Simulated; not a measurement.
Total energies of CH$_{6}$GeInN.

| atom | x (Å) | y (Å) | z (Å) |
| --- | --- | --- | --- |
| Ge1 | 1.003 | -0.027 | 0.802 |
| N2 | -0.414 | 0.089 | -0.435 |
| C3 | -0.337 | 0.834 | -1.447 |
| In4 | -2.431 | -1.373 | 0.129 |
| H5 | 0.477 | 0.438 | 2.158 |
| H6 | 2.098 | 0.934 | 0.273 |
| H7 | 1.500 | -1.472 | 0.807 |
| H8 | 0.536 | 1.458 | -1.681 |
| H9 | -1.175 | 0.884 | -2.149 |
| H10 | -1.259 | -1.765 | 1.542 |

Total charge 0; spin multiplicity 1. Correlated methods include outer-core shells of Ge, In, which these sets cover unevenly. Scalar relativity is left out up to krypton. In: def2 effective core potential. The bonds changed during the relaxation, so this is another structure than the one it started from. The geometry is a stationary point of PBE0-D4/def2-TZVP. Basis def2-TZVPP, the Gaussian-basis code of the program.

RPA on PBE orbitals: Hartree–Fock energy of these orbitals -2360.31800 Eh, correlation -1.43786 Eh (frozen core).

```
             functional                                       kind  energy without D4 (Eh)  D4 term (kJ/mol)
            LDA (SPW92)                                        LDA             -2359.27349                 –
                    PBE                                        GGA             -2363.16164             -25.4
                 revPBE                                        GGA             -2363.46512             -68.3
                   BLYP                                        GGA             -2363.57983             -54.6
                 r2SCAN                                   meta-GGA             -2363.60474              -5.9
                 B97M-V                         meta-GGA with VV10             -2363.21574                 –
                   PBE0         global hybrid, 25 % exact exchange             -2363.22053             -21.7
                  B3LYP                        global hybrid, 20 %             -2363.72867             -41.4
                r2SCANh                      meta-GGA hybrid, 10 %             -2363.57709              -6.5
                r2SCAN0                      meta-GGA hybrid, 25 %             -2363.53735              -7.2
HSE06 (plane-wave form)                            screened hybrid             -2363.21409             -20.5
                  BHLYP                        global hybrid, 50 %             -2363.44418             -35.7
              CAM-B3LYP                     range-separated hybrid             -2363.65306             -22.5
                LC-ωPBE                long-range corrected hybrid             -2363.28501                 –
                ωB97X-V       range-separated hybrid GGA with VV10             -2363.35890                 –
                ωB97M-V  range-separated hybrid meta-GGA with VV10             -2363.38224                 –
                 B2PLYP                              double hybrid             -2362.93969                 –
               PBE-QIDH                              double hybrid             -2362.67218                 –
```

B3LYP takes the VWN-RPA correlation (the form of Gaussian; ORCA's B3LYP/G). HSE06 is the plane-wave form, built on full-range PBE exchange. The double hybrids freeze the cores in their second-order part.

LC-ωPBE has ω = 0.4 bohr⁻¹.

Wall times of runs on this molecule (10 atoms): LC-wPBE/def2-TZVPP single point, 2.2 s; PBE0-D4/def2-TZVPP single point, 2.4 s; wB97X-V/def2-TZVPP single point, 6 s; wB97M-V/def2-TZVPP single point, 8.5 s; PBE0-D4/def2-TZVP relaxation, 48 s; PBE0-D4/def2-TZVP vibrational analysis, 2 min. They ran on 4 threads (processor not recorded). The program was a development build.
